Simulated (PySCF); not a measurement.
Several orderings of computed values.

Species are written as SMILES; each is one conformer at its optimised geometry, gas phase, non-relativistic unless stated. Electronic properties by PySCF.

Dipoles, sizes and rotational constants follow the conformer. The torsions of the flexible species, by atom-mapped SMILES:
- `[CH3:1][CH2:2][CH2:3][CH2:4][CH2:5][CH2:6][F:7]`: C1–C2–C3–C4 180°, C2–C3–C4–C5 180°, C3–C4–C5–C6 -178°, C4–C5–C6–F7 60°
- `[CH3:1][CH2:2][CH:3]([OH:4])[CH2:5][CH3:6]`: C1–C2–C3–O4 -57°, C2–C3–C5–C6 -177°, H–O4–C3–C2 -62°
- `[CH3:1][CH2:2][NH:3][C:4]([CH3:5])=[O:6]`: C1–C2–N3–C4 99°, C2–N3–C4–C5 -175°
- `[CH2:1]=[CH:2][S:3](=[O:4])(=[O:5])[OH:6]`: C1–C2–S3–O4 -4°, H–O6–S3–C2 92°
- `[CH3:1][CH2:2][O:3][C:4]([CH3:5])([CH3:6])[CH3:7]`: C1–C2–O3–C4 179°, C2–O3–C4–C5 179°

The conformers of `SC1CCCC1` aren't listed.

**Question.** Rank by smallest rotational constant, highest first (PBE0-D3(BJ)/def2-SVP).
A. `CC(NCC)=O` (C4H9NO)
B. `CCC(O)CC` (C5H12O)
C. `Br` (HBr)
D. `CCCCCCF` (C6H13F)
E. `[SeH2]` (H2Se)

**Answer.** C (251.123 GHz), E (117.523 GHz), A (1.873 GHz), B (1.661 GHz), D (0.783 GHz).

**Question.** Rank by HOMO energy, lowest first (PBE0/pcSseg-1 at PBE0-D3(BJ)/def2-SVP geometries).
A. `CCNC(C)=O`
B. `[SeH2]`
C. `CCC(O)CC`
D. `N=[SiH2]`
E. `C1CC(CC1)S`

**Answer.** C (-7.74 eV), D (-7.62 eV), A (-7.18 eV), B (-7.02 eV), E (-6.69 eV).

**Question.** By how much do the two ends of that ranking differ?

**Answer.** By 1.05 eV, between `SC1CCCC1` and `CCC(O)CC`.

**Question.** Rank by HOMO–LUMO gap, lowest first (PBE0/pcSseg-1 at PBE0-D3(BJ)/def2-SVP geometries).
A. `CCNC(C)=O`
B. `CCOC(C)(C)C`
C. `N=[SiH2]`
D. `C(C)C(O)CC`
E. `CCCCCCF`
F. `O=S(=O)(O)C=C`
G. `SC1CCCC1`

**Answer.** C (6.06 eV), G (7.31 eV), F (7.43 eV), A (8.06 eV), B (8.56 eV), D (9.00 eV), E (10.35 eV).

**Question.** Rank by dipole moment, highest first (PBE0/pcSseg-1 at PBE0-D3(BJ)/def2-SVP geometries).
A. `CCC(O)CC`
B. `[SeH2]`
C. `C=CS(=O)(=O)O`
D. `CCNC(C)=O`
E. `N=[SiH2]`
F. `CCOC(C)(C)C`
G. `C(C)CCCCF`

**Answer.** C (4.47 D), D (3.71 D), E (2.39 D), G (1.73 D), A (1.56 D), F (1.19 D), B (0.96 D).

**Question.** Give the two extremes of that set in atomic units.

**Answer.** `[SeH2]`: 0.38 au; `C=CS(=O)(=O)O`: 1.76 au.

Wall-clock times: PBE0/pcSseg-1 NMR shielding (8 runs, 3 to 21 atoms), 1.8 to 28 s each; PBE0-D3(BJ)/def2-SVP geometry optimisation (5 runs, 2 to 20 atoms), 1.6 to 51 s each. They ran on one thread of Intel Xeon at 2.3 GHz (where recorded). Each time covers all that its run computed. Some hosts were shared with other jobs.
